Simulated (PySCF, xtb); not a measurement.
Al(OH)3(NH3) (AlH6NO3), SMILES N.[OH][Al]([OH])[OH] (of its parts, which are bonded in the computed structure), neutral, multiplicity 1.

GFN2-xTB run with xtb at its own geometry gives an orbital gap of 8.05 eV and a dipole moment of 4.15 D.

Coordinates come from a B3LYP-D3(BJ)/def2-SVP optimisation. The structure was generated by enumeration; whether it is a known compound was not checked. One conformer was computed; it need not be the lowest.

### Question
What does r2SCAN/def2-TZVP run with PySCF give? (An estimate is asked for; the answer gives what the named calculation found.)

### Answer
gap 6.37 eV (levels -6.38 and -0.01 eV), dipole 2.91 D.
